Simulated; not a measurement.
Question: The californium ion Cf36+, configuration [Kr] 4d10 4f14 5s2. Method: scalar-relativistic Kohn-Sham, PBEsol, spin-polarised, spherical densities, finite nucleus; Fermi nuclear charge, rms radius 5.84 fm (estimated from 0.836 A^(1/3) + 0.57 fm); computed with a radial shooting solver on a logarithmic mesh with Libxc functionals. Some entries of the table are withheld. Estimate them.

| orbital | occ. | eigenvalue (eV) | <r> (bohr) |
|---|---|---|---|
| 1s | 2 | -136639.4 | 0.01240 |
| 2s | 2 | -27139.70 | 0.05199 |
| 2p | 6 | -22245.79 | 0.04934 |
| 3s | 2 | -7835.008 | 0.1341 |
| 3p | 6 | -6494.145 | 0.1397 |
| 3d | 10 | -5444.255 | 0.1274 |
| 4s | 2 | (1) | 0.2863 |
| 4p | 6 | -2428.538 | 0.3095 |
| 4d | 10 | -2024.616 | 0.3173 |
| 4f | 14 | -1615.937 | 0.3031 |
| 5s | 2 | (2) | 0.5411 |
| 5p | 0 | -1242.038 | 0.5872 |
| 6s | 0 | -848.1578 | 0.8816 |

Answer: 
(1) 4s eigenvalue (eV): -2871.688
(2) 5s eigenvalue (eV): -1409.414

Timing: the calculation behind this took 0.22 s (wall time) on one thread (processor not recorded).
